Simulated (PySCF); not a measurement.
# A survey of 19F NMR shifts

No solvent model, rapidly exchanging positions averaged, single conformer, non-relativistic Hamiltonian. Geometry: GFN2-xTB; shieldings: GIAO PBE0/pcSseg-1; PySCF.

Shieldings were converted by a linear fit to measured shifts: 19F: δ = 146.13 − 0.903σ +14.6 on sp3 carbon (rms 6.0 ppm, 223 shifts, 7.0 ppm with the 5 outliers that the fit left out vs CFCl3, solution or neat liquid). A few per cent of atoms miss by over 2 rms, more outside the fitted compound classes.

Problem. Give the 19F shifts of `C[C@]([SiH3])(C(=S)CF)C(F)F`.

Solution. 
| compound | environment | δ (ppm) |
| --- | --- | --- |
| [CH3:1][C@:2]([SiH3:3])([C:4](=[S:5])[CH2:6][F:7])[CH:8]([F:9])[F:10] | F9: fluorine of a CF2 group | -119.6 |
| [CH3:1][C@:2]([SiH3:3])([C:4](=[S:5])[CH2:6][F:7])[CH:8]([F:9])[F:10] | F10: fluorine of a CF2 group | -121.1 |
| [CH3:1][C@:2]([SiH3:3])([C:4](=[S:5])[CH2:6][F:7])[CH:8]([F:9])[F:10] | F7: fluorine on an sp3 carbon | -187.7 |

Problem. Order these by 19F shift, lowest first.
A. CC(=C=O)OCF
B. CO/C=C\C(=O)F
C. O=C1CO[C@@H](F)C1
D. C[C@@H](CC(F)(F)F)[C@@H]1CS1

Solution. A (-155.8 ppm, fluorine on an sp3 carbon), C (-115.0 ppm, fluorine on an sp3 carbon), D (-64.3 ppm, fluorine of a CF3 group), B (28.5 ppm, fluorine bonded to C).

Cost: 5 timed runs behind this (PBE0/pcSseg-1 NMR shielding; inputs of 12 to 19 atoms) took 12 to 92 s of wall time each (median 14 s), on one thread of Arm Neoverse V1 or Arm Neoverse V2 (where recorded). Some hosts were shared with other jobs.
